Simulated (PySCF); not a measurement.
**Correlation energy of Rf(59+) (rutherfordium, charge +59)**

Starting occupation: [Kr] 4d9, 4d3/2 with m_j = -3/2, -1/2, +1/2, +3/2, 4d5/2 with m_j = -3/2, -1/2, +1/2, +3/2, +5/2. Computed with PySCF 2.14 in an even-tempered Gaussian basis (16 s from 10 bohr⁻², ratio 2.8; 14 p from 13 bohr⁻², ratio 2.8; 9 d from 13 bohr⁻², ratio 2.8; 3 f from 56 bohr⁻², ratio 3), with X2C-1e with screened-nucleus spin-orbit coupling, Gaussian nucleus. Frozen: [Ar] 3d10; 17 electrons correlated; the 88 highest virtual spinors left out.

MP2 pair energies summed by pair of shells (mhartree):

```csv
pair,energy,share (%)
4d3/2-4d5/2,-76.30,22.3
4d5/2-4p3/2,-43.58,12.7
4d5/2-4d5/2,-41.86,12.2
4d3/2-4p3/2,-34.15,10.0
4d3/2-4d3/2,-31.07,9.1
4d5/2-4p1/2,-17.24,5.0
4d5/2-4s1/2,-17.14,5.0
4p1/2-4p3/2,-15.26,4.5
4d3/2-4s1/2,-14.04,4.1
4d3/2-4p1/2,-13.08,3.8
4p3/2-4p3/2,-13.02,3.8
4p3/2-4s1/2,-11.46,3.3
4p1/2-4s1/2,-6.38,1.9
4p1/2-4p1/2,-4.46,1.3
4s1/2-4s1/2,-3.36,1.0
```

Total MP2 correlation energy: -342.39 mhartree.

At this charge the one-electron X2C treatment keeps the bare 1/r₁₂, with no two-electron picture change or Breit term. The effect here is smaller than on the frozen 1s shell.
